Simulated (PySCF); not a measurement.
**A series of derivatives of C1=C[CH2][GeH2][CH2]1**

Parent skeleton `[CH:1]1=[CH:2][CH2:3][GeH2:4][CH2:5]1`; one hydrogen on atom 3 is replaced by X. Hydrogens on one atom are averaged.

One conformer, no solvent model, no relativistic terms. Coordinates at the PBE0-D3(BJ)/def2-SVP level; NMR shieldings at PBE0/pcSseg-1/GIAO; PySCF 2.14.

Shifts are taken against calculated references (same method and geometry level): TMS for ¹³C, ¹H; GeMe4 for ⁷³Ge.

Parent (X = H): C1 140.6, C2 140.6, C3 16.2, Ge4 -124.2, C5 16.2, H(C1) 6.09, H(C2) 6.09, H(C3) 1.72, H(Ge4) 4.29 ppm. Effects are Δδ = δ(X) − δ(H), positive for deshielding.

Known members:
```json
{"X": "Cl", "C1": "+3.7", "C2": "+2.9", "C3": "+34.3", "Ge4": "+26.7", "C5": "-0.4", "H(C1)": "+0.13", "H(C2)": "+0.11", "H(C3)": "+2.43", "H(Ge4)": "+0.22"}
{"X": "CN", "C1": "+4.0", "C2": "-4.1", "C3": "+1.3", "Ge4": "+34.3", "C5": "+0.8", "H(C1)": "+0.17", "H(C2)": "-0.14", "H(C3)": "+0.93", "H(Ge4)": "+0.35"}
```

Four more derivatives gave (Δδ, ppm):
```csv
compound,C1,C2,C3,Ge4,C5,H(C1),H(C2),H(C3),H(Ge4)
1,-1.3,+4.8,+23.2,+11.5,+0.2,-0.06,+0.02,+0.00,-0.06
2,-2.5,+8.8,+14.2,+21.3,+0.7,-0.11,-0.16,+0.36,-0.03
3,-11.3,+6.5,+38.8,-3.7,+2.5,-0.56,+0.19,+0.83,+0.01
4,+2.9,+0.7,+57.7,+18.6,+0.7,+0.17,+0.18,+2.69,+0.19
```

Question: Their substituents are CH2SiH3, COO-, OCHF2, cPent. Which is which?

Answer: 1: X = cPent (C1=C[C@@H](C2CCCC2)[GeH2][CH2]1); 2: X = CH2SiH3 ([SiH3]C[C@@H]1C=C[CH2][GeH2]1); 3: X = COO- (O=C([O-])[C@@H]1C=C[CH2][GeH2]1); 4: X = OCHF2 (FC(F)O[C@@H]1C=C[CH2][GeH2]1).

Run times: 7 timed runs behind this (PBE0/pcSseg-1 NMR shielding; inputs of 13 to 26 atoms) took 14 to 99 s of wall time each (median 54 s), on one thread of various Arm Neoverse processors. The hosts were shared with other jobs.
